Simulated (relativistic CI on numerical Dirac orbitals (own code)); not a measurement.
# Level scheme of Fm XCI

These numbers are calculated, not measured: Dirac-Coulomb-Breit CI, KLI orbitals optimised for each configuration, a model potential for QED, unscaled Slater integrals (own radial code, finite nucleus).

Configuration list (outside the closed core 1s2): 2s2.2p6, 2s2.2p5.3s, 2s2.2p5.3p, 2s2.2p5.3d, 2s.2p6.3s, 2s.2p6.3p, 2s2.2p5.4s, 2s.2p6.3d, 2s2.2p5.4p, 2s2.2p5.4d, 2s2.2p5.4f, 2s2.2p4.3s2, 2s2.2p4.3s.3p, 2s2.2p4.3s.3d, 2s2.2p4.3p2, 2s2.2p4.3p.3d. Levels of other configurations are missing.

```
No.  Configuration  Term  J   E (eV)    %  Landé g  Lifetime (s)
  1        2s2.2p6    1S  0      0.0  100                       
  2     2s2.2p5.3s   3P°  2  15027.3  100    1.441      1.37e-11
  3     2s2.2p5.3s   1P°  1  15040.9   67    1.094      1.33e-15
  4     2s2.2p5.3p    3D  2  15275.0   50    1.106      1.75e-13
  5     2s2.2p5.3p    3P  1  15275.7   50    1.433      1.07e-12
  6     2s2.2p5.3p    3D  3  16950.4  100    1.286      2.69e-14
  7     2s2.2p5.3p    1P  1  16952.2   56    1.282      2.72e-14
  8     2s2.2p5.3p    3P  2  16971.7   67    1.286      2.26e-14
  9     2s2.2p5.3p    1S  0  17061.6   65               2.27e-14
 10     2s2.2p5.3d   3P°  0  17185.6  100               3.81e-14
 11     2s2.2p5.3d   3F°  3  17193.8   53    1.019      3.76e-14
 12     2s2.2p5.3d   3P°  1  17198.6   59    1.060      1.41e-15
 13     2s2.2p5.3d   3D°  2  17209.7   54    1.023      3.66e-14
 14     2s2.2p5.3d   3F°  4  17534.2  100    1.209      1.02e-12
 15     2s2.2p5.3d   1D°  2  17546.8   47    1.179      3.85e-13
 16     2s2.2p5.3d   3D°  3  17560.8   71    1.201      9.64e-13
 17     2s2.2p5.3d   1P°  1  17599.4   62    1.064      1.01e-16
 18     2s2.2p5.3s   3P°  0  20986.2  100               4.75e-13
 19     2s2.2p5.3s   3P°  1  20988.8   67    1.262      5.42e-15
 20     2s2.2p5.3p    3D  1  21219.1   74    0.595      4.93e-13
 21     2s2.2p5.3p    3P  0  21307.8   65               1.79e-13
 22      2s.2p6.3s    3S  1  21783.8  100    1.930      1.95e-15
 23      2s.2p6.3s    1S  0  21847.9  100               2.09e-15
 24      2s.2p6.3p   3P°  1  22031.0   65    1.259      3.76e-16
 25      2s.2p6.3p   3P°  0  22036.3  100               2.00e-15
 26     2s2.2p5.4s   3P°  2  22097.0  100    1.445      2.87e-15
 27     2s2.2p5.4s   1P°  1  22103.4   65    1.092      2.45e-15
 28     2s2.2p5.4p    3D  2  22197.1   50    1.111      2.41e-15
 29     2s2.2p5.4p    3P  1  22197.8   50    1.427      2.50e-15
 30     2s2.2p5.4p    3D  3  22883.8  100    1.292      6.83e-15
 31     2s2.2p5.4p    1P  1  22884.0   54    1.293      7.22e-15
 32     2s2.2p5.4p    3P  2  22891.9   67    1.292      6.76e-15
 33     2s2.2p5.3p    3D  2  22915.6   50    1.120      2.09e-14
 34     2s2.2p5.3p    3P  1  22918.6   49    1.485      2.16e-14
 35     2s2.2p5.4p    1S  0  22923.0   66               6.59e-15
 36     2s2.2p5.4d   3P°  0  22973.3  100               2.42e-15
 37     2s2.2p5.4d   3F°  3  22975.9   53    1.026      2.39e-15
 38     2s2.2p5.4d   3P°  1  22977.8   58    1.060      1.49e-15
 39     2s2.2p5.4d   3D°  2  22981.7   54    1.029      2.40e-15
 40     2s2.2p5.4d   3F°  4  23123.2  100    1.216      2.09e-15
 41     2s2.2p5.4d   1D°  2  23127.7   47    1.187      2.10e-15
 42     2s2.2p5.4d   3D°  3  23133.2   71    1.209      2.09e-15
 43     2s2.2p5.4d   1P°  1  23138.2   52    1.045      1.16e-15
 44     2s2.2p5.3d   3F°  2  23156.9   74    0.722      3.18e-14
 45     2s2.2p5.4f    3D  1  23169.7  100    0.524      1.01e-15
```

Energies count from the lowest computed level; ° marks odd parity; lifetimes are radiative, by E1, M1, E2, M2 decay to levels of this space only.

The mean weight of the leading LS term, summed over parents, in these 45 levels is 72 %, and that of the leading jj configuration (from the same eigenvectors) 99 %, so jj coupling describes them better and the LS labels are nominal.

At this charge energies of transitions that change n are usually good to better than 1 %, and those within a shell (Δn = 0) to a few per cent.

LS names give the leading component of a level, which can be under half, so a name can repeat, a term be missing and a line seem to break the LS rules.

Run time: the run behind this needed 0.87 s (wall time) on one thread (processor not recorded).
